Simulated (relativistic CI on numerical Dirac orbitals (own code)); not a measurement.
# Cn LXXXVII: computed level list

Computed by Dirac-Coulomb-Breit CI, KLI orbitals optimised for each configuration, model QED, unscaled Slater integrals (own radial code, finite nucleus).

Configurations in the expansion (outside the closed core [Ne]): 3s2 3p6 3d8, 3s2 3p5 3d9, 3s2 3p4 3d10, 3s 3p6 3d9, 3p6 3d10, 3s2 3p6 3d7 4s, 3s 3p5 3d10, 3s2 3p6 3d7 4p, 3s2 3p6 3d7 4d, 3s2 3p4 3d9 4s, 3s2 3p5 3d8 4s, 3s2 3p6 3d7 4f, 3s2 3p6 3d6 4s2, 3s2 3p4 3d9 4p, 3s2 3p5 3d8 4p, 3s2 3p6 3d6 4s 4p. Levels of other configurations are missing.

The lowest level is 3s2 3p6 3d8 3F_4, with 82 % of that term; Hund's rules for 3s2 3p6 3d8 give 3F with J = 4, in agreement.

| No. | Configuration | Term | J | E (eV) | % | Lifetime (s) | jj configuration (%) |
| --- | --- | --- | --- | --- | --- | --- | --- |
| 1 | 3s2 3p6 3d8 | 3F | 4 | 0.00 | 82 |  | 3d5/2^4 (100) |
| 2 | 3s2 3p6 3d8 | 1D | 2 | 16.64 | 48 | 5.48e+00 | 3d5/2^4 (100) |
| 3 | 3s2 3p6 3d8 | 1S | 0 | 54.38 | 57 | 2.21e-02 | 3d5/2^4 (100) |
| 4 | 3s2 3p6 3d8 | 3F | 3 | 477.35 | 100 | 7.86e-10 | 3d3/2^3 3d5/2^5 (100) |
| 5 | 3s2 3p6 3d8 | 3P | 2 | 494.31 | 51 | 1.39e-09 | 3d3/2^3 3d5/2^5 (100) |
| 6 | 3s2 3p6 3d8 | 1G | 4 | 499.85 | 82 | 3.17e-09 | 3d3/2^3 3d5/2^5 (100) |
| 7 | 3s2 3p6 3d8 | 3P | 1 | 505.36 | 100 | 1.06e-09 | 3d3/2^3 3d5/2^5 (100) |
| 8 | 3s2 3p6 3d8 | 3F | 2 | 966.97 | 66 | 5.37e-10 | 3d3/2^2 3d5/2^6 (100) |
| 9 | 3s2 3p6 3d8 | 3P | 0 | 1010.45 | 57 | 4.95e-10 | 3d3/2^2 3d5/2^6 (100) |
| 10 | 3s2 3p5 3d9 | 3F° | 4 | 1117.83 | 100 | 3.09e-13 | 3p3/2^3 3d5/2^5 (100) |
| 11 | 3s2 3p5 3d9 | 1D° | 2 | 1135.74 | 48 | 1.37e-13 | 3p3/2^3 3d5/2^5 (100) |
| 12 | 3s2 3p5 3d9 | 3D° | 3 | 1162.98 | 73 | 6.99e-14 | 3p3/2^3 3d5/2^5 (100) |
| 13 | 3s2 3p5 3d9 | 1P° | 1 | 1182.95 | 58 | 9.60e-14 | 3p3/2^3 3d5/2^5 (100) |
| 14 | 3s2 3p5 3d9 | 3D° | 2 | 1620.33 | 54 | 1.02e-13 | 3p3/2^3 3d3/2^3 3d5/2^6 (100) |
| 15 | 3s2 3p5 3d9 | 3F° | 3 | 1635.38 | 54 | 1.03e-13 | 3p3/2^3 3d3/2^3 3d5/2^6 (100) |
| 16 | 3s2 3p5 3d9 | 3P° | 0 | 1635.94 | 100 | 1.08e-13 | 3p3/2^3 3d3/2^3 3d5/2^6 (100) |
| 17 | 3s2 3p5 3d9 | 3P° | 1 | 1636.22 | 51 | 1.00e-13 | 3p3/2^3 3d3/2^3 3d5/2^6 (100) |
| 18 | 3s2 3p4 3d10 | 3P | 2 | 2293.12 | 67 | 4.96e-14 | 3p3/2^2 (100) |
| 19 | 3s2 3p4 3d10 | 1S | 0 | 2329.62 | 66 | 4.74e-14 | 3p3/2^2 (100) |
| 20 | 3s2 3p5 3d9 | 3P° | 2 | 3912.80 | 48 | 4.20e-15 | 3p1/2 3p3/2^4 3d5/2^5 (100) |
| 21 | 3s2 3p5 3d9 | 3F° | 3 | 3921.98 | 43 | 4.02e-15 | 3p1/2 3p3/2^4 3d5/2^5 (100) |
| 22 | 3s2 3p6 3d7 4s | 5F | 5 | 4089.27 | 51 | 1.59e-11 | 3d5/2^3 4s (100) |
| 23 | 3s2 3p6 3d7 4s | 3F | 4 | 4096.28 | 41 | 3.43e-12 | 3d5/2^3 4s (100) |
| 24 | 3s2 3p6 3d7 4s | 3P | 2 | 4116.19 | 50 | 6.60e-12 | 3d5/2^3 4s (100) |
| 25 | 3s2 3p6 3d7 4s | 1P | 1 | 4118.98 | 32 | 4.14e-12 | 3d5/2^3 4s (100) |
| 26 | 3s2 3p6 3d7 4s | 3D | 3 | 4129.79 | 54 | 7.72e-12 | 3d5/2^3 4s (100) |
| 27 | 3s2 3p6 3d7 4s | 1D | 2 | 4134.00 | 32 | 3.82e-12 | 3d5/2^3 4s (100) |
| 28 | 3s2 3p6 3d7 4p | 3F° | 4 | 4286.24 | 34 | 7.61e-12 | 3d5/2^3 4p1/2 (100) |
| 29 | 3s2 3p6 3d7 4p | 3G° | 5 | 4288.63 | 36 | 9.05e-12 | 3d5/2^3 4p1/2 (100) |
| 30 | 3s2 3p6 3d7 4p | 3P° | 1 | 4311.78 | 30 | 6.66e-12 | 3d5/2^3 4p1/2 (100) |
| 31 | 3s2 3p6 3d7 4p | 3D° | 2 | 4312.73 | 29 | 9.55e-12 | 3d5/2^3 4p1/2 (100) |
| 32 | 3s2 3p6 3d7 4p | 3P° | 2 | 4325.93 | 29 | 4.57e-12 | 3d5/2^3 4p1/2 (100) |
| 33 | 3s2 3p6 3d7 4p | 3F° | 3 | 4327.36 | 27 | 5.88e-12 | 3d5/2^3 4p1/2 (100) |
| 34 | 3s2 3p5 3d9 | 3F° | 2 | 4360.61 | 74 | 8.57e-15 | 3p1/2 3p3/2^4 3d3/2^3 3d5/2^6 (100) |
| 35 | 3s 3p6 3d9 | 3D | 3 | 4368.99 | 100 | 3.55e-15 | 3s 3d5/2^5 (100) |
| 36 | 3s 3p6 3d9 | 1D | 2 | 4392.26 | 56 | 3.58e-15 | 3s 3d5/2^5 (99) |
| 37 | 3s2 3p5 3d9 | 3D° | 1 | 4423.50 | 49 | 3.54e-15 | 3p1/2 3p3/2^4 3d3/2^3 3d5/2^6 (100) |
| 38 | 3s2 3p6 3d7 4s | 5F | 4 | 4570.90 | 72 | 1.09e-11 | 3d3/2^3 3d5/2^4 4s (100) |
| 39 | 3s2 3p6 3d7 4s | 3F | 3 | 4575.58 | 45 | 4.32e-12 | 3d3/2^3 3d5/2^4 4s (100) |
| 40 | 3s2 3p6 3d7 4s | 5F | 5 | 4578.85 | 41 | 9.69e-12 | 3d3/2^3 3d5/2^4 4s (100) |
| 41 | 3s2 3p6 3d7 4s | 3F | 4 | 4583.98 | 41 | 3.83e-12 | 3d3/2^3 3d5/2^4 4s (100) |
| 42 | 3s2 3p6 3d7 4s | 5P | 2 | 4591.59 | 34 | 6.19e-12 | 3d3/2^3 3d5/2^4 4s (100) |
| 43 | 3s2 3p6 3d7 4s | 3H | 6 | 4591.75 | 100 | 7.73e-12 | 3d3/2^3 3d5/2^4 4s (100) |
| 44 | 3s2 3p6 3d7 4s | 3D | 1 | 4591.77 | 26 | 8.61e-12 | 3d3/2^3 3d5/2^4 4s (100) |
| 45 | 3s2 3p6 3d7 4s | 5P | 3 | 4593.46 | 51 | 1.09e-11 | 3d3/2^3 3d5/2^4 4s (100) |
| 46 | 3s2 3p6 3d7 4s | 1H | 5 | 4596.23 | 60 | 4.16e-12 | 3d3/2^3 3d5/2^4 4s (100) |
| 47 | 3s2 3p6 3d7 4s | 3P | 1 | 4597.28 | 49 | 4.20e-12 | 3d3/2^3 3d5/2^4 4s (100) |
| 48 | 3s2 3p6 3d7 4s | 3P | 0 | 4599.92 | 100 | 3.32e-12 | 3d3/2^3 3d5/2^4 4s (100) |
| 49 | 3s2 3p6 3d7 4s | 3P | 2 | 4600.29 | 43 | 3.09e-12 | 3d3/2^3 3d5/2^4 4s (100) |
| 50 | 3s2 3p6 3d7 4s | 3F | 4 | 4609.75 | 66 | 6.06e-12 | 3d3/2^3 3d5/2^4 4s (100) |
| 51 | 3s2 3p6 3d7 4s | 3F | 3 | 4611.54 | 50 | 5.69e-12 | 3d3/2^3 3d5/2^4 4s (100) |
| 52 | 3s2 3p6 3d7 4s | 1F | 3 | 4616.89 | 43 | 4.50e-12 | 3d3/2^3 3d5/2^4 4s (100) |
| 53 | 3s2 3p6 3d7 4s | 3F | 2 | 4617.96 | 57 | 4.46e-12 | 3d3/2^3 3d5/2^4 4s (100) |
| 54 | 3s2 3p6 3d7 4s | 3D | 1 | 4650.52 | 88 | 6.01e-12 | 3d3/2^3 3d5/2^4 4s (100) |
| 55 | 3s2 3p6 3d7 4s | 3D | 2 | 4652.11 | 53 | 4.02e-12 | 3d3/2^3 3d5/2^4 4s (100) |
| 56 | 3s2 3p6 3d7 4p | 5G° | 4 | 4768.31 | 34 | 2.02e-13 | 3d3/2^3 3d5/2^4 4p1/2 (100) |
| 57 | 3s2 3p6 3d7 4p | 5F° | 3 | 4768.72 | 29 | 3.38e-14 | 3d3/2^3 3d5/2^4 4p1/2 (100) |
| 58 | 3s2 3p6 3d7 4p | 3I° | 5 | 4776.17 | 28 | 1.95e-13 | 3d3/2^3 3d5/2^4 4p1/2 (100) |
| 59 | 3s2 3p6 3d7 4p | 3F° | 4 | 4779.41 | 24 | 1.38e-14 | 3d3/2^3 3d5/2^4 4p1/2 (100) |
| 60 | 3s2 3p6 3d7 4p | 3F° | 2 | 4787.13 | 30 | 1.08e-13 | 3d3/2^3 3d5/2^4 4p1/2 (100) |
| 61 | 3s2 3p6 3d7 4p | 3D° | 1 | 4787.28 | 38 | 7.98e-14 | 3d3/2^3 3d5/2^4 4p1/2 (100) |
| 62 | 3s2 3p6 3d7 4p | 3I° | 6 | 4788.12 | 39 | 1.00e-11 | 3d3/2^3 3d5/2^4 4p1/2 (100) |
| 63 | 3s2 3p6 3d7 4p | 3D° | 2 | 4788.85 | 20 | 1.44e-13 | 3d3/2^3 3d5/2^4 4p1/2 (100) |
| 64 | 3s2 3p6 3d7 4p | 3P° | 0 | 4789.78 | 43 | 9.80e-12 | 3d3/2^3 3d5/2^4 4p1/2 (100) |
| 65 | 3s2 3p6 3d7 4p | 3G° | 5 | 4793.13 | 60 | 1.12e-14 | 3d3/2^3 3d5/2^4 4p1/2 (100) |
| 66 | 3s2 3p6 3d7 4p | 3D° | 3 | 4795.79 | 32 | 1.49e-14 | 3d3/2^3 3d5/2^4 4p1/2 (100) |
| 67 | 3s2 3p6 3d7 4p | 3D° | 1 | 4796.98 | 35 | 1.20e-14 | 3d3/2^3 3d5/2^4 4p1/2 (100) |
| 68 | 3s2 3p6 3d7 4p | 3G° | 4 | 4805.72 | 31 | 6.60e-14 | 3d3/2^3 3d5/2^4 4p1/2 (100) |
| 69 | 3s2 3p6 3d7 4p | 3F° | 3 | 4807.31 | 33 | 4.07e-14 | 3d3/2^3 3d5/2^4 4p1/2 (100) |
| 70 | 3s2 3p6 3d7 4p | 1F° | 3 | 4814.17 | 29 | 1.54e-14 | 3d3/2^3 3d5/2^4 4p1/2 (100) |

Energies count from the lowest computed level; ° marks odd parity; lifetimes are radiative, by E1, M1, E2, M2 decay to levels of this space only. Filled j subshells are mostly left out of the jj labels.

The mean weight of the leading LS term, summed over parents, in these 70 levels is 52 %, and that of the leading jj configuration (from the same eigenvectors) 100 %, so jj coupling describes them better and the LS labels are nominal.

At this charge energies of transitions that change n are usually good to better than 1 %, and those within a shell (Δn = 0) to a few per cent.

LS names give the leading component of a level, which can be under half, so a name can repeat, a term be missing and a line seem to break the LS rules.

The calculation behind this took 2.9 s of wall time on one thread (processor not recorded).
